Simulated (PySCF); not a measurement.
# Two-component Hartree-Fock for Pu⁷⁸⁺ (plutonium, charge +78)

Start: [Ne] 3s2 3p4; 3p1/2 filled at m_j = -1/2, +1/2; 3p3/2 filled at m_j = +1/2, +3/2. Calculated with PySCF 2.14 in an uncontracted even-tempered set (17 s from 31 bohr⁻², ratio 2.4; 15 p from 41 bohr⁻², ratio 2.4; 4 d from 140 bohr⁻², ratio 2.6; 4 f from 210 bohr⁻², ratio 2.6): generalised Hartree-Fock with the X2C-1e Hamiltonian and a Gaussian nucleus; one run each with spin-orbit coupling (SO) switched off, then screened by Boettger's factors.

```csv
spinor shell,electrons,"ε, spin-free (eV)","ε, screened SO (eV)",weight of nominal j (screened SO),"rms radius, screened SO (bohr)"
1s1/2,2,-129838.1,-129734.8,1.000,0.0148
2s1/2,2,-30261.1,-30224.4,1.000,0.0592
2p1/2,2,-26250.1,-29464.6,1.000,0.0494
2p3/2,4,-26250.1,-25110.8,1.000,0.0589
3s1/2,2,-12030.2,-12017.6,1.000,0.144
3p1/2,2,-10888.4,-11732.4,1.000,0.136
3p3/2,2,-10888.4,-10574.9,1.000,0.151
```

```
   quantity     spin-free   screened SO
E (hartree)  -21596.85532  -21713.12885
        M_J             2             2
       ⟨J²⟩         6.000         6.000
       ⟨L²⟩         2.000         3.415
       ⟨S²⟩         2.000         1.460
```

Each row is a mean over spinors that exchange with the open shell spreads.

Breit and QED terms are absent; they matter most for the inner s and p1/2 levels.

Densities and radii are taken from the X2C orbitals without a picture-change correction, which distorts them close to the nucleus.

Without spin-orbit coupling the j labels of p, d and f shells carry no meaning; the spin-free column gives the mean over the occupied spinors of each nl shell.

Of two timed runs behind this, the shorter needed 2.9 s of wall time and the longer 5.3 s, on one thread of Intel Xeon 6975P-C. The hosts were shared with other jobs, which can slow a run. Work shared with other runs, such as the integrals, isn't counted.
